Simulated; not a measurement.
Pd III, 44 electrons, occupied as [Ar] 3d10 4s2 4p5 4d8 4f1 (not the ground configuration). Calculated with a radial shooting solver on a logarithmic mesh with Libxc functionals: Dirac Kohn-Sham, exchange-only B88, spin-unpolarised, spherical densities, finite nucleus; open shells fill j = l - 1/2 first; Fermi nuclear charge, rms radius 4.5318 fm.

Unscreened Slater integrals over Kohn-Sham orbitals (eV). Large and small components are both included. Empty in this configuration: 5s1/2.

integral           value
F0(4f5/2,4f5/2)   4.4573
F2(4f5/2,4f5/2)   2.3009
F4(4f5/2,4f5/2)   1.4946
F0(4f5/2,4d5/2)   5.8442
F2(4f5/2,4d5/2)  0.89217
F4(4f5/2,4d5/2)  0.34852
G1(4f5/2,4d5/2)  0.50994
G3(4f5/2,4d5/2)  0.28851
G5(4f5/2,4d5/2)  0.19621
F0(4f5/2,4d3/2)   5.8459
F2(4f5/2,4d3/2)  0.87942
G1(4f5/2,4d3/2)  0.49811
G3(4f5/2,4d3/2)  0.28180
F0(4f5/2,4p3/2)   5.8767
F2(4f5/2,4p3/2)  0.62518
G2(4f5/2,4p3/2)  0.18977
G4(4f5/2,4p3/2)  0.12296
F0(4f5/2,5s1/2)   5.6299
G3(4f5/2,5s1/2)  0.97950
F0(4d5/2,4d5/2)   18.866
F2(4d5/2,4d5/2)   9.4656
F4(4d5/2,4d5/2)   6.2105
F0(4d5/2,4d3/2)   18.962
F2(4d5/2,4d3/2)   9.5129
G2(4d5/2,4d3/2)   9.5080
G4(4d5/2,4d3/2)   6.2392
F0(4d5/2,4p3/2)   20.917
F2(4d5/2,4p3/2)   10.399
G1(4d5/2,4p3/2)   13.118
G3(4d5/2,4p3/2)   8.0387
F0(4d5/2,5s1/2)   12.092
G2(4d5/2,5s1/2)   2.0459
F0(4d3/2,4d3/2)   19.059
F2(4d3/2,4d3/2)   9.5624
F0(4d3/2,4p3/2)   21.049
F2(4d3/2,4p3/2)   10.495
G1(4d3/2,4p3/2)   13.265
G3(4d3/2,4p3/2)   8.1327
F0(4d3/2,5s1/2)   12.113
G2(4d3/2,5s1/2)   1.9941
F0(4p3/2,4p3/2)   23.790
F2(4p3/2,4p3/2)   12.487
F0(4p3/2,5s1/2)   12.513
G1(4p3/2,5s1/2)  0.92955
F0(5s1/2,5s1/2)   10.050

Time and hardware: the run behind this took 0.19 s of wall time on one thread of Arm Neoverse N1. The host was shared with other jobs.
